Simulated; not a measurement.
The same path of CH4Cl2Si (8 atoms, charge 0, multiplicity 1) was run 3 times with different band settings. Lost on the way: Si1–H2, Si1–Cl3. Made: H2–Cl3.

The calculation used RKS PBE-D4/def2-SVP.

Relaxed end points:

```xyz
8
Properties=species:S:1:pos:R:3
Si 0.077 0.017 0.220
H -0.231 -0.161 1.674
Cl 2.137 0.217 0.030
C -0.765 1.498 -0.545
H -1.866 1.385 -0.489
H -0.473 2.425 -0.010
H -0.473 1.598 -1.609
Cl -0.529 -1.707 -0.771
```

```xyz
8
Properties=species:S:1:pos:R:3
Si -0.657 -0.112 0.437
H 1.106 -0.117 1.353
Cl 2.258 0.293 0.720
C -0.919 1.466 -0.589
H -2.000 1.553 -0.840
H -0.619 2.366 -0.014
H -0.358 1.432 -1.546
Cl -0.935 -1.608 -1.022
```

Common settings: spring 5.0 eV/Å²; optimiser quadratic models (default); start path through a guess of the saddle point; force threshold 0.03 eV/Å; iteration limit 60; end points relaxed.

| run | movable images | climbing image |
| --- | --- | --- |
| 1 | 5 | yes |
| 2 | 4 | no |
| 3 | 2 | yes |

What does each run give, and how far can it be trusted?

Run 1: converged after 7 iterations, highest image 2.677 eV above the first end. A vibrational analysis at the climbing image gives one clearly imaginary mode, 222i cm⁻¹: a first-order saddle point.
Run 2: converged after 7 iterations, highest image 2.665 eV above the first end. The highest image is an end point: on this band no image between the ends rises above it.
Run 3: converged after 12 iterations, highest image 2.677 eV above the first end. Neighbouring images differ by up to 1.6 eV, so the band resolves the path poorly. Another band between the same ends (5 images) ends at a top of the same energy, where a vibrational analysis finds 1 clearly imaginary mode. So few images can step over the top or miss a turn of the path.
The orbitals stay closed-shell, which can raise the energy where a bond breaks towards radicals; this wasn't checked here.

Wall-clock times: PBE-D4/def2-SVP relaxation (2 runs, 8 atoms), 12 to 16 s each; PBE-D4/def2-SVP vibrational analysis, 40 s; PBE-D4/def2-SVP path search (3 runs, 8 atoms), 39 to 58 s each. They ran on 2 threads of Arm Neoverse V2. Launch command: `dft run input.yaml --threads 2 --pin off --max-ram 3072MiB --backend cpu --events-out ev --progress --plain --runs-dir out`. Each time covers all that its run computed. The hosts were shared, and the program was a development build.
